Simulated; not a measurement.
input.yaml

```yaml
crystal:
  periodic: [false, false, false]
  atoms:
    - { symbol: Al, position_ang: [-0.92857, 1.4824, -0.42577] }
    - { symbol: C, position_ang: [-0.24734, -0.36587, -0.17181] }
    - { symbol: C, position_ang: [0.98908, -0.37381, 0.53733] }
    - { symbol: Al, position_ang: [0.4447, -2.15726, 0.09932] }
    - { symbol: H, position_ang: [-2.22678, 1.96984, -1.14089] }
    - { symbol: H, position_ang: [-0.02736, 2.60435, 0.18279] }
    - { symbol: H, position_ang: [1.4771, 0.54537, 0.88486] }
    - { symbol: H, position_ang: [0.51918, -3.70502, 0.03417] }
basis:
  gaussian: { orbitals: STO-3G }
hamiltonian:
  xc: b3lyp
relax:
  f_tol: 0.02
  max_steps: 40
scf:
  lower_state_search: "off"
```

Launched with:

```bash
$ dft run input.yaml --threads 1 --pin off --max-ram 2048MiB --backend cpu --events-out ev --progress --plain --runs-dir out
```

Hardware: 1 thread of Arm Neoverse V1, with other jobs on the host.

Q: Roughly how long does this run take, and how much memory?

A: 36 s, with a peak of 0.096 GiB, for 30 ionic steps.
